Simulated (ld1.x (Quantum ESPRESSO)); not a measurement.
## Building the TM potential for Ac (PBE, fully relativistic).

Input for ld1.x (Quantum ESPRESSO) 7.5:

```
&input
   title='Ac', zed=89., rel=2, dft='PBE', iswitch=3,
   config='[Rn] 5f-2 6d1 7s2 7p0', rel_dist='average',
   nld=7, rlderiv=4.55, eminld=-5.0, emaxld=5.0, deld=0.02
 /
 &inputp
   pseudotype=2, tm=.true., lloc=-1, rcloc=2.80,
   nlcc=.true., new_core_ps=.true., rcore=1.25,
   file_pseudopw='Ac.UPF', file_wfcaegen='ae.wfc', file_wfcncgen='nc.wfc', file_beta='beta', file_chi='chi'
 /
4
6S  1  0   2.00   0.00  1.60  1.60  0.0
6P  2  1   6.00   0.00  3.40  3.40  0.0
6D  3  2   1.00   0.00  4.20  4.20  0.0
5F  4  3  -2.00   0.40  3.80  3.80  0.0
 &test
   configts(1)='6s2 6p6 6d1 7s2 7p0'
 /
```

Command:

```bash
ld1.x < Ac.in > Ac.out
```

Resulting log (shortened: banner, matrices, multipoles, cross overlaps and the repeated all-electron block are left out):

```
[... start of the log left out ...]

      Wfc   6D  rcut= 4.205  Using Troullier-Martins method

      Wfc   5F  rcut= 3.805  Using Troullier-Martins method

      Wfc   5F  rcut= 3.805  Using Troullier-Martins method

       Warning: n=2, l=0 expected 1 nodes, found 2
       Setting wfc to zero for this iteration
       (This warning will only be printed once per wavefunction)

     ------------------- End of pseudopotential generation -------------------

 classical turning point too close to mesh           7           0          -1
 classical turning point too close to mesh           7           1           1
 classical turning point too close to mesh           7           1          -2
     Computing logarithmic derivative in   4.56142

       Warning: n=1, l=0 expected 0 nodes, found 1
       Setting wfc to zero for this iteration
       (This warning will only be printed once per wavefunction)

       Warning: n=2, l=1 expected 0 nodes, found 1
       Setting wfc to zero for this iteration
       (This warning will only be printed once per wavefunction)

       Warning: n=3, l=2 expected 0 nodes, found 1
       Setting wfc to zero for this iteration
       (This warning will only be printed once per wavefunction)

 %%%%%%%%%%%%%%%%%%%%%%%%%%%%%%%%%%%%%%%%%%%%%%%%%%%%%%%%%%%%%%%%%%%%%%%%%%%%%%
     Error in routine run_pseudo (1):
     Errors in PS-KS equation
 %%%%%%%%%%%%%%%%%%%%%%%%%%%%%%%%%%%%%%%%%%%%%%%%%%%%%%%%%%%%%%%%%%%%%%%%%%%%%%

     stopping ...
```

The run stopped because the pseudo-atom solver did not find the valence states with the expected number of nodes, which is the usual sign of a ghost state.

The run took about 1.4 s on one core of a shared server CPU.
